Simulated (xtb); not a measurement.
allene (C₃H₄), singlet, at a GFN2-xTB geometry.

Here is a job for xtb.
```
$ xtb mol.xyz --gfn 2 --grad --json

# file mol.xyz
7

C     -0.00000000    -0.00000000     0.00000000
C     -0.02428489    -0.00797595     1.29323327
C      0.02428489     0.00797595    -1.29323327
H     -0.02279966     0.90521058     1.86629685
H     -0.04707169    -0.92815861     1.85453385
H      0.95147753    -0.00077006    -1.84327965
H     -0.88160618     0.02371808    -1.87755105
```

Q: What does this run give for the HOMO-LUMO gap, partial charges in atom order, total energy, dipole moment?

A: 
```
Property                                                                                 Value
-----------------------------  ---------------------------------------------------------------
HOMO-LUMO gap                                                                          5.63 eV
partial charges in atom order  C1 0.00, C2 -0.10, C3 -0.10, H4 0.05, H5 0.05, H6 0.05, H7 0.05
total energy                                                                      -227.8963 eV
dipole moment                                                                           0.00 D
```
